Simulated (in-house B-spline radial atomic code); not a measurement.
Radial electron density of neutral astatine, [Xe] 4f14 5d10 5f1 6s1 6p5. All numbers are computed (Dirac-Kohn-Sham LDA VWN5, spherical fractional occupations; Fermi nucleus of rms radius 5.53912 fm, inside a hard spherical wall at 4.22 bohr) with a radial B-spline atomic code at the basis-set limit, not measured.

Columns: r (bohr), 4πr²n(r) (electrons per bohr), bar.

```
0.000357    3.282 #
 0.00044    4.528 #
0.000542    6.209 ##
0.000667    8.454 ##
0.000822    11.46 ###
 0.00101    15.38 ####
 0.00125    20.66 ######
 0.00154    27.31 ########
 0.00189    35.51 ##########
 0.00233    45.77 #############
 0.00287    57.93 ################
 0.00353    71.67 ####################
 0.00435    86.57 ########################
 0.00536    101.3 ############################
  0.0066    114.2 ################################
 0.00813    123.3 ##################################
    0.01    126.8 ###################################
  0.0123    124.4 ##################################
  0.0152      118 #################################
  0.0187    112.5 ###############################
  0.0231    113.9 ###############################
  0.0284    125.8 ###################################
   0.035    144.8 ########################################
  0.0431    159.4 ############################################
  0.0531      158 ############################################
  0.0653    141.9 #######################################
  0.0805    128.7 ####################################
  0.0991    135.6 #####################################
   0.122    151.6 ##########################################
    0.15    145.8 ########################################
   0.185    112.8 ###############################
   0.228    89.82 #########################
   0.281     97.6 ###########################
   0.346    104.7 #############################
   0.426    83.04 #######################
   0.525    50.91 ##############
   0.647    34.06 #########
   0.797    28.99 ########
   0.981     22.8 ######
    1.21    14.51 ####
    1.49    8.753 ##
    1.83    6.125 ##
    2.26    4.553 #
    2.78     2.82 #
    3.43    0.941 
    4.18 0.002508
```

On this grid the curve has 4 maxima, near 0.01, 0.0431, 0.122, 0.346 bohr.

The 6s1/2 radial function P(r) = rR(r), positive near the nucleus, with its small component Q(r) (sign convention: Q ≈ (P' + κP/r)/2c):

```
r (bohr)          P          Q
0.000235    0.01451  -0.004538
0.000357    0.02006  -0.006656
0.000542    0.02744  -0.009415
0.000822    0.03705   -0.01302
 0.00125    0.04931   -0.01771
 0.00189    0.06377   -0.02353
 0.00287    0.07954   -0.03053
 0.00435    0.09292   -0.03807
  0.0066    0.09688   -0.04469
    0.01    0.07973   -0.04744
  0.0152    0.02799   -0.04204
  0.0231   -0.05867   -0.02466
   0.035    -0.1386   0.002247
  0.0531    -0.1176    0.02454
  0.0805    0.06209    0.02117
   0.122     0.2104  -0.006183
   0.185  -0.004308   -0.01806
   0.281    -0.2959   0.002918
   0.426    0.04999    0.01202
   0.647     0.4447  -0.003134
   0.981    -0.1061  -0.007408
    1.49    -0.7989  7.446e-05
    2.26    -0.7005    0.00273
    3.43    -0.2214   0.001416
```

The calculation behind this took 1.4 s of wall time on one thread (processor not recorded).
